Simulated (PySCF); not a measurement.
PySCF 2.14 output of an unrestricted revPBE calculation on a single atom or ion in aug-cc-pwCVTZ-X2C, with the spin-free X2C one-electron Hamiltonian (Gaussian nucleus):

```
SCF conv_tol = 1e-09
number electrons alpha = 44  beta = 43
    Y. Zhang and W. Yang.,  Phys. Rev. Lett. 80, 890 (1998)
    J. P. Perdew, K. Burke, and M. Ernzerhof.,  Phys. Rev. Lett. 77, 3865 (1996)
    J. P. Perdew, K. Burke, and M. Ernzerhof.,  Phys. Rev. Lett. 78, 1396 (1997)
cycle= 1 E= -24263.5062932763  delta_E= -0.00957  |g|= 0.0232  |ddm|= 1.18
cycle= 2 E= -24263.5065178304  delta_E= -0.000225  |g|= 0.0169  |ddm|= 0.343
cycle= 3 E= -24263.5066149425  delta_E= -9.71e-05  |g|= 0.00298  |ddm|= 0.0873
cycle= 4 E= -24263.5066198056  delta_E= -4.86e-06  |g|= 0.000397  |ddm|= 0.0517
cycle= 5 E= -24263.5066206553  delta_E= -8.5e-07  |g|= 7.03e-05  |ddm|= 0.0335
cycle= 6 E= -24263.5066206714  delta_E= -1.6e-08  |g|= 4.74e-06  |ddm|= 0.00455
cycle= 7 E= -24263.5066206716  delta_E= -1.96e-10  |g|= 8.19e-07  |ddm|= 0.000139
converged SCF energy = -24263.5066206716  <S^2> = 0.75001149  2S+1 = 2.0000115
```

The run itself started from symmetry-adapted Hartree-Fock orbitals and held the occupation by maximum overlap, on a logarithmic radial grid, so the iterations belong to that start.

**Question.** Which element, charge and spin multiplicity is this?

**Answer.** Fr (francium, neutral), multiplicity 2; the state was [Rn] 7p1, 2P determinant (an excited configuration).

Spin-orbit coupling, absent here, splits the open shell strongly.
